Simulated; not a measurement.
Reactions of CH9NSiSn (`C[SiH2][NH][SnH3]`).

Computed with an electronic-structure code on PBE0-D4/def2-TZVP structures; ΔE is electronic, products minus reactants. CCSD(T)/CBS adds triple-zeta CCSD(T) − MP2 to the extrapolated MP2 energy (def2 sets, frozen cores). This one scheme is used for every species. DFT in def2-TZVPP. Triplets are unrestricted, without spin–orbit coupling. Elements past krypton have def2 core potentials. For Sn outer-core shells are correlated without core-valence functions, which leaves a few kJ/mol of doubt a bond. One conformer a species, not always the lowest.

```tsv
reaction	CCSD(T)/CBS(def2) (eV)
`C[SiH2][NH][SnH3]` + `N=C=O` → `O=C=[N][SnH3]` + `C[SiH2]N`	-0.42
`C[SiH2][NH][SnH3]` + H₂ → `C[SiH3]` + `[NH2][SnH3]`	?
`C[SiH2][NH][SnH3]` + H₂ → `[SiH3][NH][SnH3]` + CH₄	-0.21
`C[SiH2][NH][SnH3]` + `C[BH][AlH][SiH2]C` → `C[SiH2][AlH][SnH3]` + `CBN[SiH2]C`	?
`C[SiH2][NH][SnH3]` + H–F → `C[SiH2]F` + `[NH2][SnH3]`	-0.73
`C[SiH2][NH][SnH3]` → `[CH2]` (triplet) + `[SiH3][NH][SnH3]`	?
`C[SiH2][NH][SnH3]` + `C=N` → `C=[N][SnH3]` + `C[SiH2]N`	0.18
`C[SiH2][NH][SnH3]` → `C[NH][SnH3]` + `[SiH2]`	4.00
`C[SiH2][NH][SnH3]` + `CC(=O)O` → `C[SiH2]OC(C)=O` + `[NH2][SnH3]`	-0.24
`C[SiH2][NH][SnH3]` → `[CH3][SnH2][SiH2]N`	0.05
```

Problem. Fill in the missing values. (Estimate.)

Solution. The program gave: `C[SiH2][NH][SnH3]` + H₂ → `C[SiH3]` + `[NH2][SnH3]`: +0.48 eV; `C[SiH2][NH][SnH3]` + `C[BH][AlH][SiH2]C` → `C[SiH2][AlH][SnH3]` + `CBN[SiH2]C`: -2.21 eV; `C[SiH2][NH][SnH3]` → `[CH2]` (triplet) + `[SiH3][NH][SnH3]`: +5.00 eV.

Largest T1 diagnostic: 0.018, for `N=C=O`.

Wall-clock times of runs on species here (2 to 15 atoms): PBE0-D4/def2-TZVPP single point (22 runs), 0.05 to 5.5 s each on 2 to 4 threads, plus one NVIDIA H100 GPU for one of the runs; PBE0-D4/def2-TZVP vibrational analysis (17 runs), 0.15 s to 3.6 min each on 2 to 4 threads. They ran on various AMD EPYC and Arm Neoverse processors (where recorded). Some hosts and some GPUs were shared, so the times are rough. The program was a development build.
